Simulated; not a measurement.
Reactions of CH₅NOSi (`N[SiH2]C=O`).

Calculated with an electronic-structure code (gas phase, PBE0-D4/def2-TZVP geometries, no zero-point term in ΔE). CCSD(T)/CBS adds triple-zeta CCSD(T) − MP2 to the extrapolated MP2 energy (def2 sets, frozen cores). This one scheme is used for every species. DFT in def2-TZVPP. B3LYP here is the variant with VWN-RPA as its local correlation; programs differ in this. Elements past krypton have def2 core potentials. For Br, Ga, Ge, Sn outer-core shells are correlated without core-valence functions, which leaves a few kJ/mol of doubt a bond. Scalar relativity is left out up to krypton. One conformer a species, not always the lowest.

| reaction | B3LYP-D4 (kJ/mol) | ωB97X-V (kJ/mol) | ωB97M-V (kJ/mol) | PBE-D4 (kJ/mol) |
| --- | --- | --- | --- | --- |
| `N[SiH2]C=O` + `N[SiH](F)[O][SnH3]` → `N[SiH2]O[SiH](N)F` + `O=[CH][SnH3]` | -78 | -70 | -74 | -72 |
| `N[SiH2]C=O` + `BBO` → `O=C[SiH2]BO` + `BN` | -122 | -118 | -120 | -136 |
| `N[SiH2]C=O` + `[NH2][GaH2]` → `[NH2][GaH][SiH2]C=O` + NH₃ | 25 | 32 | 34 | 7 |
| `N[SiH2]C=O` + `[SH][GeH3]` → `N[SiH2][GeH2][SH]` + `C=O` | -27 | -23 | -22 | -30 |
| `N[SiH2]C=O` + H₂ → `N[SiH3]` + `C=O` | -28 | -31 | -29 | -22 |
| `N[SiH2]C=O` + `CB[SiH2]C` → `C[SiH2]C=O` + `CB[SiH2]N` | 4 | 4 | 4 | 3 |
| `N[SiH2]C=O` + CH₃OH → `COC=O` + `N[SiH3]` | -68 | -72 | -68 | -70 |
| `N[SiH2]C=O` + CH₄ → `C[SiH2]N` + `C=O` | -2 | -6 | -6 | -1 |
| `N[SiH2]C=O` + `BrC1O[SiH2]1` → `O=C[SiH2]Br` + `NC1O[SiH2]1` | -45 | -48 | -47 | -50 |
| `N[SiH2]C=O` + `OC(F)[O][GeH3]` → `N[SiH2]C(O)F` + `O=C[O][GeH3]` | -64 | -62 | -62 | -73 |

(1) Give the CCSD(T)/CBS values in the same order. (An estimate is asked.)

Largest T1 diagnostic: 0.017, for `O=C[SiH2]BO`.

Results:

(1) The calculation gave: -71, -119, 25, -28, -30, 4, -62, -8, -47, -59 kJ/mol.

Wall times of runs on species here (2 to 13 atoms): PBE-D4/def2-TZVPP single point (28 runs), 0.1 to 3.9 s each on 2 to 4 threads, plus one NVIDIA H100 GPU for one of the runs; PBE0-D4/def2-TZVP vibrational analysis (21 runs), 0.15 s to 3.1 min each on 2 to 4 threads. They ran on various AMD EPYC, Arm Neoverse and Intel Xeon processors (where recorded). Some hosts and some GPUs were shared with other jobs. The program was a development build.
